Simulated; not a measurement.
Results of a calculation; reference values are marked as such.
Species: Ds IV. Configuration: [Rn] 5f14 6d5 7s2 (not the ground configuration). Level of theory: scalar-relativistic Kohn-Sham, PBE, spin-polarised, spherical densities, finite nucleus; open shells are filled with parallel spins first (spin-orbit coupling, left out, can overturn this in heavy ions); Fermi nuclear charge, rms radius 6.05 fm (estimated from 0.836 A^(1/3) + 0.57 fm) (a radial shooting solver on a logarithmic mesh with Libxc functionals).

Unscreened Slater integrals over Kohn-Sham orbitals (eV). They are taken over the spin-up orbitals.

| integral | value |
|---|---|
| F0(7s,7s) | 11.125 |
| F0(7s,6d) | 12.384 |
| G2(7s,6d) | 4.3051 |
| F0(7s,6p) | 13.266 |
| G1(7s,6p) | 1.6873 |
| F0(7s,5f) | 14.067 |
| G3(7s,5f) | 0.72772 |
| F0(6d,6d) | 14.799 |
| F2(6d,6d) | 8.0162 |
| F4(6d,6d) | 5.4226 |
| F0(6d,6p) | 16.743 |
| F2(6d,6p) | 8.3914 |
| G1(6d,6p) | 9.4760 |
| G3(6d,6p) | 6.0059 |
| F0(6d,5f) | 18.290 |
| F2(6d,5f) | 5.6476 |
| F4(6d,5f) | 2.8531 |
| G1(6d,5f) | 1.9986 |
| G3(6d,5f) | 1.7921 |
| G5(6d,5f) | 1.4451 |
| F0(6p,6p) | 20.156 |
| F2(6p,6p) | 11.088 |
| F0(6p,5f) | 23.554 |
| F2(6p,5f) | 9.6088 |
| G2(6p,5f) | 4.7509 |
| G4(6p,5f) | 3.7683 |
| F0(5f,5f) | 32.682 |
| F2(5f,5f) | 16.635 |
| F4(5f,5f) | 11.077 |
| F6(5f,5f) | 8.2262 |

Derived for the open shells (J is the average intra-shell exchange parameter used in DFT+U). 6d: Racah B = F2/49 - 5 F4/441 = 0.1021 eV, C = 35 F4/441 = 0.4304 eV, C/B = 4.21, F4/F2 = 0.676, J = (F2 + F4)/14 = 0.9599 eV.

Timing: the run behind this took 0.41 s of wall time on one thread (processor not recorded).
